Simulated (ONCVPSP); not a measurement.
Building the ONCV potential for astatine (At) (PBE, fully relativistic).

| Item | Value |
| --- | --- |
| Element | At |
| Generator | ONCVPSP 4.0.1 |
| Type | optimised norm-conserving Vanderbilt (ONCV) |
| Functional | PBE |
| Relativity | fully relativistic |
| Frozen core | [Kr] 4d10 4f14 5s2 |
| Valence charge | 23 |
| Reference configuration | 5p6 5d10 6s2 6p5 |
| Partial waves | 6s: rc 1.75 bohr, ncon 3, nbas 7, qcut 2.9 1/bohr, 3 projectors, debl 2.5 Ha; 5p+6p: rc 1.40 bohr, ncon 4, nbas 8, qcut 11.5 1/bohr, 2 projectors; 5d: rc 1.50 bohr, ncon 4, nbas 9, qcut 12.2 1/bohr, 2 projectors, debl 1.2 Ha |
| Local potential | polynomial inside 1.15 bohr (lpopt 5, dvloc0 4 Ha) |
| Core correction | Teter function, fcfact 4.75, rcfact 1.45 |

Open shells are filled in proportion to 2j + 1.

In the d channel the program set the typed energies aside and used -1.389, 0.250 Ha (j = l + 1/2; the other j can differ).

Task: Estimate the cutoffs (Ha) at which the residual kinetic energy of the hardest occupied pseudo-wave falls to 1 and 0.1 mHa per electron.

Result: 41 Ha and 66 Ha.

Task: Does the potential have ghost states?

Result: No bound ghost flagged; GHOST(+) flagged for s at 35.1 eV.

Task: Tests: 5p6 5d10 6s2 6p4; 5p6 5d10 6s2 6p3; 5p6 5d10 6s2 6p2; 5p6 5d9 6s2 6p5. Which has the largest error in its energy relative to the reference configuration, and how large is it?

Result: 5p6 5d9 6s2 6p5, with -12 meV (all-electron minus pseudo) on +46.10 eV.

Run time: the ONCVPSP run behind this took 9 s of wall time on one thread (processor not recorded).
